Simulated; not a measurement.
`C[CH2][Zn][Cl]` + `CNC` → `C[N](C)[Zn][Cl]` + `CC`  (ligand exchange at a Zn–C bond)

Gas-phase electronic energies from the program, PBE0-D4/def2-TZVP geometries. CBS: MP2 limit from def2 TZ/QZ plus the TZ coupled-cluster correction, frozen cores. This one scheme is used for every species. Functionals use def2-TZVPP. B3LYP here is the variant with VWN-RPA as its local correlation; programs differ in this. HSE06 is defined as in plane-wave codes. Scalar relativity is left out up to krypton. One conformer a species, not always the lowest.

`C[CH2][Zn][Cl]`:

```xyz
9

C     0.392   -0.461    1.017
C    -0.329   -0.463   -0.328
Zn   -0.286    1.220   -1.290
Cl   -0.239    3.054   -2.335
H     0.327   -1.440    1.503
H    -0.033    0.269    1.710
H     1.454   -0.225    0.913
H     0.097   -1.222   -0.991
H    -1.382   -0.731   -0.199
```

`CNC`:

Cartesian coordinates in Å:
```
C -0.578 1.020 0.296
N 0.158 -0.165 0.673
C 0.402 -1.050 -0.443
H -0.686 1.681 1.157
H -1.583 0.735 -0.031
H -0.115 1.593 -0.526
H 1.036 0.098 1.100
H -0.551 -1.445 -0.809
H 1.008 -1.899 -0.120
H 0.908 -0.568 -1.297
```

`C[N](C)[Zn][Cl]`:

```xyz
11

C     0.310    0.347   -1.261
N     0.077    0.100    0.136
C    -0.800   -1.017    0.366
Zn    0.798    1.089    1.457
Cl    1.638    2.236    2.991
H    -0.627    0.567   -1.798
H     0.769   -0.523   -1.758
H     0.978    1.198   -1.413
H    -1.789   -0.860   -0.095
H    -0.963   -1.188    1.433
H    -0.392   -1.949   -0.056
```

`CC`:

Cartesian coordinates in Å:
```
C -0.159 0.196 0.716
C 0.159 -0.196 -0.716
H -1.160 -0.130 1.006
H 0.549 -0.252 1.418
H -0.114 1.279 0.852
H 1.160 0.130 -1.007
H -0.549 0.252 -1.418
H 0.115 -1.279 -0.852
```

| level | ΔE (kJ/mol) | difference from CCSD(T)/CBS |
| --- | --- | --- |
| PBE-D4 | -16.7 | 6.9 |
| revPBE-D4 | -17.6 | 6.0 |
| BLYP-D4 | -21.1 | 2.5 |
| r2SCAN-D4 | -21.8 | 1.8 |
| B97M-V | -21.4 | 2.2 |
| PBE0-D4 | -18.0 | 5.6 |
| B3LYP-D4 | -21.7 | 1.9 |
| r2SCANh-D4 | -21.6 | 2.0 |
| r2SCAN0-D4 | -21.4 | 2.2 |
| HSE06-D4 | -17.9 | 5.7 |
| BHLYP-D4 | -24.1 | -0.5 |
| CAM-B3LYP-D4 | -24.2 | -0.6 |
| ωB97X-V | -22.9 | 0.7 |
| ωB97M-V | -18.8 | 4.8 |
| PBE-QIDH | -22.2 | 1.4 |
| PBE | -14.8 | 8.8 |
| BLYP | -17.5 | 6.1 |
| r2SCAN | -21.2 | 2.4 |
| PBE0 | -16.3 | 7.3 |
| B3LYP | -18.8 | 4.8 |
| r2SCANh | -21.0 | 2.6 |
| r2SCAN0 | -20.7 | 2.9 |
| BHLYP | -21.7 | 1.9 |
| CAM-B3LYP | -22.5 | 1.1 |
| LC-ωPBE | -22.6 | 1.0 |
| RPA@PBE/def2-TZVPP | -23.6 | 0.0 |
| HF/def2-SVP | -29.0 | -5.4 |
| MP2/def2-SVP | -28.4 | -4.8 |
| CCSD/def2-SVP | -28.2 | -4.6 |
| CCSD(T)/def2-SVP | -27.7 | -4.1 |
| HF/def2-TZVPP | -26.2 | -2.6 |
| MP2/def2-TZVPP | -25.6 | -2.0 |
| SCS-MP2/def2-TZVPP | -26.4 | -2.8 |
| CCSD/def2-TZVPP | -24.3 | -0.7 |
| CCSD(T)/def2-TZVPP | -24.3 | -0.7 |
| HF/def2-QZVPP | -28.3 | -4.7 |
| MP2/def2-QZVPP | -25.9 | -2.3 |
| SCS-MP2/def2-QZVPP | -26.8 | -3.2 |
| MP2/CBS(def2) | -24.9 | -1.3 |
| CCSD/CBS(def2) | -23.6 | 0.0 |
| CCSD(T)/CBS | -23.6 | 0 |

Largest T1 diagnostic among the species: 0.014.

From BLYP to BHLYP (50 % exact exchange), in def2-TZVPP and without D4, ΔE moves by −4.2 kJ/mol. At CCSD(T), def2-SVP lies −4.1 kJ/mol from the extrapolated value and def2-TZVPP −0.7 kJ/mol.

Wall times of runs on species here (8 to 11 atoms): CCSD(T)/def2-SVP single point (2 runs), 0.5 to 1.4 s each on 2 threads; LC-wPBE/def2-TZVPP single point (2 runs), 1.9 s each on 4 to 8 threads; B3LYP-D4/def2-TZVPP single point (4 runs), 0.9 to 3.8 s each on 2 to 8 threads; r2SCANh-D4/def2-TZVPP single point (4 runs), 1.1 to 4.1 s each on 2 to 8 threads; MP2/def2-QZVPP single point, 12 s on 2 threads; CCSD(T)/def2-QZVPP single point, 4.8 min on 2 threads. The processor was Arm Neoverse V2 (where recorded). Some hosts were shared, and the program was a development build.
